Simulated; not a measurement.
Results at the PBE0-D4/def2-TZVP geometry: size of the dipole moment (PBE/def2-TZVPP) 0.72 D; ideal-gas entropy at 298 K and 1 bar (rigid rotor, harmonic PBE0-D4/def2-TZVP) 380 J/(mol·K); HOMO energy (PBE/def2-TZVPP) -6.16 eV.

Q: Which molecule gave them?
A. `O=[C]1[Se][SbH]1`
B. `OC(O)C[SiH3]`
C. `[CH3][SnH2][GaH2]`
D. `[CH3][SbH][SH]`

A: C. The others give `O=[C]1[Se][SbH]1`: 2.39, 325, -5.62; `OC(O)C[SiH3]`: 0.57, 339, -6.57; `[CH3][SbH][SH]`: 1.90, 331, -5.92.

Wall-clock times of runs on species here: PBE0-D4/def2-TZVP vibrational analysis (4 runs), 93 s to 4.2 min each. They ran on 2 to 4 threads of Arm Neoverse V1 or Arm Neoverse V2 (where recorded). Some shared hosts; development build.
